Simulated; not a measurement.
Excited configurations of At: one electron is placed in a higher orbital outside [Hg] 6p4. The ground configuration is [Hg] 6p5. Method: scalar-relativistic Kohn-Sham, PBE, spin-polarised, spherical densities, finite nucleus; open shells are filled with parallel spins first (spin-orbit coupling, left out, can overturn this in heavy ions); Fermi nuclear charge, rms radius 5.5391 fm; computed with a radial shooting solver on a logarithmic mesh with Libxc functionals. Excitation = E - E(ground); binding = E(ion) - E, where the ion is the core of charge +1; n* = 1/sqrt(2 binding) in atomic units, and the quantum defect is n - n*.

6d: excitation (eV) 7.755; binding (eV) 2.196; quantum defect 3.511; <r> (bohr) 6.934
6f: excitation (eV) 9.264; binding (eV) 0.686; quantum defect 1.547; <r> (bohr) 27.53
7s: excitation (eV) 6.018; binding (eV) 3.932; quantum defect 5.140; <r> (bohr) 5.763
7p: excitation (eV) 7.516; binding (eV) 2.435; quantum defect 4.636; <r> (bohr) 8.268
7d: excitation (eV) 8.637; binding (eV) 1.314; quantum defect 3.782; <r> (bohr) 14.36

The Delta-SCF ionisation energy is 9.950 eV (NIST Atomic Spectra Database: 9.318 eV, measured). Self-interaction in the functional shifts the binding energies and quantum defects, so they are the method's values and not measured ones. Open shells are spherical and high-spin; term and fine-structure splittings are not resolved. Spin-orbit splitting is averaged out at the scalar-relativistic level.

Time and hardware: 7 timed runs behind this took 0.28 to 0.56 s of wall time each (median 0.32 s), on one thread (processor not recorded).
